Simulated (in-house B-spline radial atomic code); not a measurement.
Whole-atom quantities along the 35-electron series, configuration [Ar] 3d10 4s2 4p5. Computed with a radial B-spline atomic code at the basis-set limit: non-relativistic Hartree-Fock, average of the configuration, point nuclei.

This level leaves out relativity, spin-orbit splitting included, which matters for heavy ions.

```
  ion   Z  E/Z² (Eh)  Σ<r²> (bohr²)  n(0)/Z³ (bohr⁻³)  Lamb diamagnetic shielding (ppm)  repulsion over attraction
Ta38+  73    -2.6137         2.3581            0.7168                           7479.31                   0.094347
 W39+  74    -2.6211          2.274           0.71719                           7593.64                   0.093213
Re40+  75    -2.6283         2.1944           0.71758                           7707.96                   0.092105
Os41+  76    -2.6353          2.119           0.71795                           7822.29                   0.091022
Ir42+  77    -2.6422         2.0475           0.71832                           7936.61                   0.089963
Pt43+  78          ?              ?                 ?                                 ?                          ?
Au44+  79    -2.6554         1.9149           0.71903                           8165.24                   0.087914
Hg45+  80    -2.6619         1.8535           0.71937                           8279.55                   0.086923
Tl46+  81    -2.6681          1.795            0.7197                           8393.86                   0.085953
Pb47+  82          ?              ?                 ?                                 ?                          ?
Bi48+  83    -2.6802         1.6861           0.72035                           8622.48                   0.084076
Po49+  84    -2.6861         1.6354           0.72067                           8736.78                   0.083166
At50+  85    -2.6918         1.5869           0.72098                           8851.09                   0.082276
Rn51+  86    -2.6975         1.5406           0.72128                           8965.39                   0.081404
Fr52+  87     -2.703         1.4963           0.72157                           9079.69                    0.08055
Ra53+  88    -2.7084         1.4539           0.72186                           9193.99                   0.079713
Ac54+  89    -2.7136         1.4133           0.72214                           9308.29                   0.078893
Th55+  90    -2.7188         1.3744           0.72242                           9422.58                   0.078089
Pa56+  91    -2.7239         1.3371           0.72269                           9536.88                   0.077301
 U57+  92    -2.7288         1.3013           0.72296                           9651.18                   0.076528
Np58+  93    -2.7337         1.2669           0.72322                           9765.47                    0.07577
Pu59+  94    -2.7385         1.2339           0.72348                           9879.76                   0.075027
Am60+  95    -2.7432         1.2021           0.72373                           9994.06                   0.074298
Cm61+  96    -2.7477         1.1716           0.72398                           10108.3                   0.073583
Bk62+  97          ?              ?                 ?                                 ?                          ?
Cf63+  98    -2.7567          1.114           0.72446                           10336.9                   0.072192
```

Problem. Fill in the row of Pt43+.

Solution. E/Z² (Eh): -2.6489; Σ<r²> (bohr²): 1.9795; n(0)/Z³ (bohr⁻³): 0.71868; Lamb diamagnetic shielding (ppm): 8050.92; repulsion over attraction: 0.088927.

Problem. Fill in the row of Pb47+.

Solution. E/Z² (Eh): -2.6742; Σ<r²> (bohr²): 1.7393; n(0)/Z³ (bohr⁻³): 0.72003; Lamb diamagnetic shielding (ppm): 8508.17; repulsion over attraction: 0.085005.

Problem. Fill in the row of Bk62+.

Solution. E/Z² (Eh): -2.7522; Σ<r²> (bohr²): 1.1422; n(0)/Z³ (bohr⁻³): 0.72422; Lamb diamagnetic shielding (ppm): 10222.6; repulsion over attraction: 0.072881.

Problem. With what power of Z does the column «Σ<r²> (bohr²)» change over this range?

Solution. A fit of the logarithm of its size against log Z from Z = 73 to 98 has slope -2.54. Unscreened non-relativistic hydrogenic orbitals would give -2.

Time and hardware: 26 timed runs behind this took 0.04 to 0.15 s of wall time each (median 0.06 s), on one thread (processor not recorded).
